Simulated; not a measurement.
Consider the formal exchange of groups at a Te–C bond: `N[SiH2]C(F)[TeH]` + `NBF` → `NB(F)[TeH]` + `N[SiH2]CF`.

Computed with an electronic-structure code on PBE0-D4/def2-TZVP structures; ΔE is electronic, products minus reactants. CBS: MP2 limit from def2 TZ/QZ plus the TZ coupled-cluster correction, frozen cores. This one scheme is used for every species. DFT in def2-TZVPP. def2 core potentials past Kr. For Te outer-core shells are correlated without core-valence functions, which leaves a few kJ/mol of doubt a bond. One conformer a species, not always the lowest.

```tsv
level	ΔE (kJ/mol)
r2SCAN-D4	-58.5
PBE	-57.1
r2SCAN	-59.5
PBE0	-63.4
SCS-MP2/def2-TZVPP	-57.6
CCSD(T)/def2-TZVPP	-57.7
MP2/CBS(def2)	-53.5
CCSD/CBS(def2)	-57.7
```

Problem. What does CCSD(T)/CBS give? (Estimate.)

Solution. Computed: -54.1 kJ/mol. The listed levels differ from it by -4.4, -3.0, -5.4, -9.3, -3.5, -3.6, 0.6, -3.6 kJ/mol.

Largest T1 diagnostic among the species: 0.012.

From PBE to PBE0 (25 % exact exchange), in def2-TZVPP and without D4, ΔE moves by −6.3 kJ/mol. The D4 term adds +6.4 kJ/mol with B3LYP and +3.6 kJ/mol with PBE0; it sums over pairs of atoms, weighted by their polarisabilities, and B3LYP, whose exchange is more repulsive, gets the larger term. In def2-TZVPP, CCSD(T) changes the Hartree–Fock value by +16.2 kJ/mol (the triples alone add +3.6 kJ/mol) and MP2 changes it by +16.7 kJ/mol.

B3LYP here is the variant with VWN-RPA as its local correlation; programs differ in this.

CCSD(T)/CBS has its own doubt, a few kJ/mol and more with outer-core shells, so smaller differences from it don't rank the levels.

Wall-clock times of runs on species here (6 to 11 atoms): PBE0-D4/def2-TZVPP single point (4 runs), 0.45 to 7 s each on 2 threads; CCSD(T)/def2-TZVPP single point (4 runs), 3.1 s to 1.7 min each on 2 threads, plus one NVIDIA H100 GPU for one of the runs. They ran on AMD EPYC 7R13 or Arm Neoverse V2 (where recorded). Some hosts and some GPUs were shared with other jobs. The program was a development build.
